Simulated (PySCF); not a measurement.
Finite-field polarisability of Tl⁺ (thallium, charge +1)

[Xe] 4f14 5d10 6s2, closed-shell 1S. Calculation: PySCF 2.14, in aug-cc-pVQZ-PP with one added diffuse shell each of s, p, d, f, g type with ECP60MDF (8s8p6d4f3g, 117 functions); a scalar-relativistic core potential. Frozen: 5s2 5p6 5d10. Energy changes in a uniform field (μhartree):

```tsv
axis	F (au)	HF	MP2	CCSD	CCSD(T)
x	0.0029	-101.151	-98.881	-97.254	-97.254
x	0.0058	-404.690	-395.611	-389.108	-389.108
```

Derive α along x at CCSD(T) from the two fields.

With ΔE = −αF²/2 − γF⁴/24, α = −(16 ΔE(F) − ΔE(2F))/(6F²) = 23.13 bohr³.

And the mean polarisability at each level?

HF 24.05, MP2 23.51, CCSD 23.13, CCSD(T) 23.13 bohr³.

The same two fields give the second hyperpolarisability, to two digits from the fit; its basis error is larger: HF 2500, MP2 2500, CCSD 2600, CCSD(T) 2600 au.
